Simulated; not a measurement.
The gradient vanishes at this geometry of CH4Cl2Si (point group Cs).

```xyz
8

C     -1.0152    -0.1745    -0.0368
Si     0.7990     0.1168     0.1597
Cl     1.8432    -1.2315    -0.9751
Cl     1.2674     2.0106    -0.4653
H     -1.3080    -0.0646    -1.0820
H     -1.2729    -1.1830     0.2927
H     -1.5794     0.5447     0.5603
H      1.2656    -0.0184     1.5465
```
Charge 0, spin multiplicity 1.

Problem. Is this stationary point a minimum or a saddle point for frozen-core MP2/def2-TZVP, restricted? Give the evidence from the Hessian.

Solution. Minimum. Modes (cm⁻¹): 175, 180, 191, 249, 510, 582, 689, 758, 768, 864, 910, 1296 (the lowest ones).
